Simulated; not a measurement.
C2H4S, SMILES `[CH2]S[CH2]` (charge 0, multiplicity 1).

Z-matrix (Å, degrees):
```
S
C 1 1.6247
H 2 1.0774 1 115.31
H 2 1.0791 3 120.96 1 179.98
C 1 1.6247 2 115.53 3 179.96
H 5 1.0774 1 115.31 2 179.96
H 5 1.0791 6 120.96 1 179.98
```
Charge 0, multiplicity 1.

### Question
Give the natural occupations of the active orbitals, the CASSCF energy and the corrected energy for frozen-core SC-NEVPT2@CASSCF(6e,6o)/cc-pVTZ // B3LYP-D3(BJ)/def2-TZVP.

### Answer

* **natural occupations**: 1.98, 1.98, 1.84, 0.17, 0.02, 0.01
* **CASSCF energy**: -475.6036 Ha
* **corrected energy**: -476.0521 Ha
